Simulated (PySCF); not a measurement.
Here is a job for PySCF.
```python
from pyscf import gto, scf, dft

mol = gto.M(
    atom='''
As   -0.000000   -0.000000   -1.046992
As    0.000000    0.000000    1.046992
''',
    basis='def2-svpd',
    charge=0,
    spin=0,
    verbose=3,
)

mf = dft.RKS(mol)
mf.xc = 'tpss'
mf = mf.density_fit(auxbasis='def2-universal-jkfit')
mf.kernel()
```

**Question.** Predict the HOMO energy from DF-TPSS/def2-SVPD (PySCF).

**Answer.** -6.58 eV

**Question.** What total energy does DF-TPSS/def2-SVPD give?

**Answer.** -4471.1267 Eh
